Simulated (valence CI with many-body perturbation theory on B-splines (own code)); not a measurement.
## Ra⁸²⁺ in brief

Method: valence CI with perturbative core correlation (CI+MBPT): four valence electrons over a frozen Dirac-Fock core [He], radial functions for each j: 9 s, 9 p, 8 d, 6 f, 3 g, 1 h, with the one-electron correlation potential Σ1 (screened to all orders), the two-electron term Σ2, the three-electron term Σ3, Breit, model QED; selected single and double excitations, second order for the rest, scaled by the run's own slope (own B-spline code, finite nucleus).

No measured spectrum was set against this ion. As an estimate, large intervals hold to a few tenths of a per cent, small ones and those within an open d or f shell to about a per cent.

Levels are named by their leading jj configuration (3d3/2^4 stands for four electrons in 3d with j = 3/2), which in mixed levels can hold well under half, so a name can repeat and another be missing.

Rates and lifetimes use the calculated energies. Strong lines usually hold to 10 to 20 %, long lifetimes can be off by a factor of two.

Problem. What is the ground level?

Solution. (2s^2 2p1/2^2) J=0, composition 68 % 2s2.2p2 3P + 32 % 2s2.2p2 1S.

Problem. What is the ionisation energy?

Solution. 27832 eV; NIST lists 27830 ± 170 eV (theoretical).

Problem. Where does the other parity begin?

Solution. At (2s 2p1/2^2 2p3/2) J=2, 29160 × 10³ cm⁻¹.

Problem. How well does LS coupling describe the low levels?

Solution. Among the lowest 20 levels the leading LS term, summed over configurations, holds 67 % on average. For single configurations the figures are 67 % in LS and 100 % in jj coupling. Terms mix most in the J = 1 level at 30062 × 10³ cm⁻¹, where the leading one holds 32 %.

Problem. Among levels below 142700 × 10³ cm⁻¹, which E1 lines absorb most strongly from the ground level?

Solution. to (2s^2 2p1/2 3d3/2) J=1 at 0.07276 nm, f = 1.01; to (2s 2p1/2^2 2p3/2) J=1 at 0.3326 nm, f = 0.369; to (2s 2p1/2^2 3p1/2) J=1 at 0.07585 nm, f = 0.294.

Problem. Name the longest-lived excited levels whose lifetime is computed, and their main decay.

Solution. (2s^2 2p1/2 2p3/2) J=2 at 26012 × 10³ cm⁻¹ lives 454 ps, mostly by E2 to (2s^2 2p1/2^2) J=0; (2s 2p1/2^2 2p3/2) J=2 at 29160 × 10³ cm⁻¹ lives 18.7 ps, mostly by E1 to (2s^2 2p1/2 2p3/2) J=1; (2s^2 2p1/2 2p3/2) J=1 at 25873 × 10³ cm⁻¹ lives 5.18 ps, mostly by M1 to (2s^2 2p1/2^2) J=0.

Problem. What are the static dipole polarisabilities of the lowest levels?

Solution. (2s^2 2p1/2^2) J=0 2.55e-05 bohr³, of which the core gives 9.20e-08.

Cost: the calculation behind this needed 16 s of wall time on one thread of Arm Neoverse V2. The host was shared, so the time is rough.
